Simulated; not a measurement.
Values are calculated unless marked as measured or tabulated.
All-electron atom: Cf2+ in [Rn] 5f(up 5, down 5) (spins set by hand, not the high-spin state). Level of theory: non-relativistic Kohn-Sham, r2SCAN, spin-polarised, spherical densities, point nucleus; meta-GGA in the generalised Kohn-Sham scheme; relativity is left out, which matters for an element this heavy (a radial shooting solver on a logarithmic mesh with Libxc functionals).

Radial electron density D(r) = 4 pi r^2 rho(r):

```
   r/bohr * D(r) (the largest magnitude, 184, reaches the edge; | marks zero)
0.0007943 |*
 0.001068 | *
 0.001436 |   *
  0.00193 |      *
 0.002595 |         *
 0.003489 |               *
 0.004691 |                     *
 0.006307 |                             *
 0.008412 |                                   *
  0.01131 |                                     *
  0.01521 |                                    *
  0.02044 |                                   *
  0.02749 |                                       *
  0.03695 |                                                  *
  0.04968 |                                                      *
   0.0668 |                                                *
  0.08981 |                                                *
   0.1198 |                                                     *
    0.161 |                                           *
   0.2165 |                                    *
   0.2911 |                                        *
   0.3914 |                       *
   0.5262 |             *
   0.7075 |             *
   0.9512 |       *
    1.279 |   *
    1.706 |  *
    2.293 |*
    3.083 *
    4.145 *
    5.573 *
```

D(r) has 5 maxima, at r = 0.0116, 0.0477, 0.119, 0.275, 0.648 bohr, and minima at 0.0195, 0.0778, 0.203, 0.535 bohr, inside which lie 1.89, 11.40, 31.08, 62.15 electrons.

Cost: the calculation behind this took 0.25 s (wall time) on one thread (processor not recorded).
